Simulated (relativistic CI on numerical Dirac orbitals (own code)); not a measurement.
**Energy levels of Cm⁸⁵⁺**

Calculated at this level of theory: Dirac-Coulomb-Breit CI, orbitals from a KLI potential per configuration, a model potential for QED, unscaled Slater integrals (own radial code, finite nucleus).

CI space (outside the closed core [Ne]): 3s, 3p, 3d, 4s, 4p, 4d, 4f, 5s, 5p, 5d, 5f, 5g, 6s, 6p, 6d. Levels of other configurations are missing.

The lowest level is 3s ²S1/2, with 100 % of that term; Hund's rules for 3s give ²S with J = 1/2, in agreement.

```csv
No.,Configuration,Term,J,E (eV),%,Landé g,Lifetime (s)
1,3s,²S,1/2,0.0,100,1.966,
2,3p,²P°,1/2,246.4,100,0.630,1.28e-11
3,3p,²P°,3/2,1585.1,100,1.308,4.19e-14
4,3d,²D,3/2,1842.7,100,0.774,5.69e-14
5,3d,²D,5/2,2121.7,100,1.177,1.16e-12
6,4s,²S,1/2,6246.3,100,1.983,3.79e-15
7,4p,²P°,1/2,6346.7,100,0.646,3.21e-15
8,4p,²P°,3/2,6894.4,100,1.320,8.21e-15
9,4d,²D,3/2,6991.9,100,0.786,2.97e-15
10,4d,²D,5/2,7112.4,100,1.187,2.63e-15
11,4f,²F°,5/2,7160.0,100,0.844,1.23e-15
12,4f,²F°,7/2,7213.4,100,1.131,1.29e-15
13,5s,²S,1/2,9000.6,100,1.990,4.88e-15
14,5p,²P°,1/2,9050.4,100,0.654,4.10e-15
15,5p,²P°,3/2,9324.9,100,1.325,9.36e-15
16,5d,²D,3/2,9372.5,100,0.791,3.88e-15
17,5d,²D,5/2,9434.6,100,1.192,3.60e-15
18,5f,²F°,5/2,9458.4,100,0.849,2.32e-15
19,5f,²F°,7/2,9485.9,100,1.135,2.46e-15
20,5g,²G,7/2,9489.0,100,0.881,4.11e-15
21,5g,²G,9/2,9505.2,100,1.103,4.20e-15
22,6s,²S,1/2,10448.9,100,1.994,6.96e-15
23,6p,²P°,1/2,10477.1,100,0.658,5.85e-15
24,6p,²P°,3/2,10633.5,100,1.328,1.23e-14
25,6d,²D,3/2,10660.3,100,0.793,5.56e-15
26,6d,²D,5/2,10696.2,100,1.195,5.32e-15
```

Energies count from the lowest computed level; ° marks odd parity; lifetimes are radiative, by E1, M1, E2, M2 decay to levels of this space only.

The mean weight of the leading LS term, summed over parents, in these 26 levels is 100 %, and that of the leading jj configuration (from the same eigenvectors) 100 %.

At this charge energies of transitions that change n are usually good to better than 1 %, and those within a shell (Δn = 0) to a few per cent.

The calculation behind this took 0.4 s of wall time on one thread (processor not recorded).
